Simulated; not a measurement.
Values are calculated unless marked as measured or tabulated.
Lr, 103 electrons, occupied as [Rn] 5f14 7s2 7p1. Code: a radial shooting solver on a logarithmic mesh with Libxc functionals. Model: Dirac Kohn-Sham, PBE, spin-unpolarised, spherical densities, finite nucleus; open shells fill j = l - 1/2 first; Fermi nuclear charge, rms radius 5.95 fm (estimated from 0.836 A^(1/3) + 0.57 fm). Some entries of the table are withheld. Estimate them.

orbital,occ.,eigenvalue (hartree),<r> (bohr),<r^2> (bohr^2)
1s1/2,2,-5631.939,0.01143,0.0001871
2s1/2,2,-1100.271,0.04704,0.002700
2p1/2,2,-1067.288,0.03733,0.001800
2p3/2,4,-816.2881,0.04918,0.002952
3s1/2,2,-287.3589,0.1234,0.01760
3p1/2,2,-271.7606,(1),(2)
3p3/2,4,-212.2489,(3),(4)
3d3/2,4,-187.7563,0.1165,0.01594
3d5/2,6,-176.6021,0.1225,0.01750
4s1/2,2,-77.83308,0.2656,0.07984
4p1/2,2,-70.45824,0.2620,0.07835
4p3/2,4,-54.09049,0.3018,0.1035
4d3/2,4,(5),0.2947,0.1000
4d5/2,6,(6),0.3059,0.1075
4f5/2,6,-24.36351,0.2873,0.09570
4f7/2,8,-23.55743,0.2926,0.09912
5s1/2,2,-18.23635,0.5361,0.3217
5p1/2,2,-15.12156,0.5500,0.3401
5p3/2,4,-10.77583,0.6330,0.4500
5d3/2,4,-6.22585,0.6869,0.5360
5d5/2,6,-5.58988,0.7147,0.5804
6s1/2,2,-2.64578,1.176,1.547
6p1/2,2,-1.69477,(7),1.908
6p3/2,4,-1.01672,(8),2.844
5f5/2,6,-0.54530,0.9758,1.159
5f7/2,8,-0.44780,1.011,1.254
7s1/2,2,-0.22326,3.373,12.90
7p1/2,1,-0.08785,4.488,23.25
7p3/2,0,-0.05045,5.661,37.09

Answer. 
(1) 3p1/2 <r> (bohr): 0.1149
(2) 3p1/2 <r^2> (bohr^2): 0.01557
(3) 3p3/2 <r> (bohr): 0.1361
(4) 3p3/2 <r^2> (bohr^2): 0.02157
(5) 4d3/2 eigenvalue (hartree): -42.49442
(6) 4d5/2 eigenvalue (hartree): -39.64238
(7) 6p1/2 <r> (bohr): 1.301
(8) 6p3/2 <r> (bohr): 1.586

Timing: the calculation behind this took 0.22 s on one thread (processor not recorded).
